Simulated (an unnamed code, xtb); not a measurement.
One start, two levels: C5H11Si (intended: SMILES C=[C][Si](C)(C)C), torsions set: C1-C2-Si3-C4 = -60 deg, C4-Si3-C5-H12 = 0 deg.

```xyz
17

C     -2.0229     1.6816    -1.1840
C     -1.3154     0.8598    -0.4823
Si     0.0864    -0.1515     0.1395
C      0.6365    -1.3210    -1.2619
C      1.5083     1.0288     0.6164
C     -0.3862    -1.1811     1.6872
H     -3.0649     1.8952    -0.9633
H     -1.6439     2.2229    -2.0511
H      1.3843    -2.0281    -0.9153
H      1.0671    -0.7664    -2.0895
H     -0.2006    -1.8920    -1.6500
H      2.3930     0.8426     0.0154
H      1.2223     2.0654     0.4657
H      1.7882     0.9137     1.6595
H     -1.3078    -1.7321     1.5263
H      0.3890    -1.9000     1.9382
H     -0.5333    -0.5379     2.5496
```
Charge 0, spin multiplicity 2.

With GFN2-xTB (xtb 6.7.1) the first stationary point (minimum) lies 1.06 kcal/mol below the start; the intended bonds are there; point group Cs.

Question: What does PBE0/def2-TZVP, unrestricted as run in the unnamed code give from the same start?

Answer: The same connectivity: the first stationary point (minimum) lies 3.31 kcal/mol below the start; the intended bonds are there; point group Cs.
Distances (Å): C1–C2 1.303, C1–H7 1.092, C1–H8 1.094, C2–Si3 1.832, Si3–C4 1.878, Si3–C5 1.873, Si3–C6 1.873, C4–H9 1.094, C4–H10 1.093, C4–H11 1.093, C5–H12 1.093, C5–H13 1.092, C5–H14 1.094, C6–H15 1.093 (the first ones only); angles (°): C2–C1–H7 122.6, C2–C1–H8 122.3, H7–C1–H8 115.0, C1–C2–Si3 162.2, C2–Si3–C4 110.3, C2–Si3–C5 108.1, C2–Si3–C6 108.1, C4–Si3–C5 109.8, C4–Si3–C6 109.8, C5–Si3–C6 110.7, Si3–C4–H9 110.4, Si3–C4–H10 111.2, Si3–C4–H11 111.2, H9–C4–H10 107.9 (the first ones only). GFN2-xTB: This xTB method has no spin polarisation; the multiplicity only sets the occupations.
PBE0: <S²> = 0.76. Bonds are judged by distance (1.2 times the sum of covalent radii, 1.32 for bridging hydrogen, 1.5 where pieces are held stiffly; atoms across a flat four-ring of two O, N, S or halogen bridges, and doubly bridged s-block atoms, are not joined).
